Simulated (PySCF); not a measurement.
Predicted microwave data (B3LYP/def2-SVPD in PySCF (dipole) on a GFN2-xTB geometry, gas phase) for one isomer of C6H10O:

```
Rotational constants : A = 5659, B = 1377, C = 1169 MHz
Dipole components    : |μa| = 0.67 D, |μb| = 0.60 D, |μc| = 0.55 D
Inertial defect      : -24.21 u·Å²
κ                    : -0.91
```

**Question.** Which candidate fits, each taken in the one conformer that was computed?
A. `C1C[C@H]2CC[C@@H]1O2`
B. `[CH3:1]/[CH:2]=[CH:3]/[CH:4]=[CH:5]\[CH2:6][OH:7]` with C2–C3–C4–C5 -179°, C4–C5–C6–O7 174°, C5–C6–O7–H -56°
C. `[CH:1]#[C:2][C@H:3]([CH3:4])[CH2:5][O:6][CH3:7]` with C2–C3–C5–O6 -172°, C3–C5–O6–C7 -179°

**Answer.** C. It is C#C[C@H](C)COC, a near-prolate asymmetric top, point group C1. The candidates at the same level (rigid rotor, commonest isotopes):

```
              SMILES  A (MHz)  B (MHz)  C (MHz)  μa (D)  μb (D)  μc (D)  Δ (u·Å²)  point group                        rotor
C1C[C@H]2CC[C@@H]1O2     3978     3339     2905    0.00    0.00    1.65   -104.46          C2v               asymmetric top
      C#C[C@H](C)COC     5659     1377     1169    0.67    0.60    0.55    -24.21           C1  near-prolate asymmetric top
        C/C=C/C=C\CO     9133    931.1    856.4    1.79    0.47    1.01     -8.01            –  near-prolate asymmetric top
```

`C/C=C/C=C\CO` has A 61 % too high; `C1C[C@H]2CC[C@@H]1O2` has C 148 % too high. No structure here is proved a minimum.

Cost: 3 timed runs behind this (TDDFT B3LYP/def2-SVPD; inputs of 17 atoms) took 29 to 39 s of wall time each, on one thread of Arm Neoverse V2 (where recorded). Some hosts were shared, so the times are rough.
